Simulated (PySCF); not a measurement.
Gas-phase reaction: 3 Si(OH)₃OCH₃ ⇌ 3 Si(OH)₄ + C₃H₆ (cyclic)

Method: PySCF energies plus ideal-gas RRHO corrections (1 bar). † marks an energy on the PBE0/def2-TZVP geometry and frequencies; other levels use their own. MP2 freezes the core. 6-31G* has spherical d functions here. All species are closed-shell singlets. Si(OH)₃OCH₃: computed as isolated molecules; such fragments, hydroxides, amides, oligomers or adducts are transient or little studied in the gas. MP2 isn't extrapolated to the basis-set limit.

```tsv
level	ΔH°(298 K), kJ
HF/6-31G*	?
HF/def2-TZVP†	-30
MP2/def2-SVP†	-43
MP2/def2-TZVPP†	-70
PBE/def2-SVP	?
```

Question: Some entries are withheld; supply them.

Answer: 
- HF/6-31G*, ΔH°(298 K), kJ: 16
- PBE/def2-SVP, ΔH°(298 K), kJ: -19
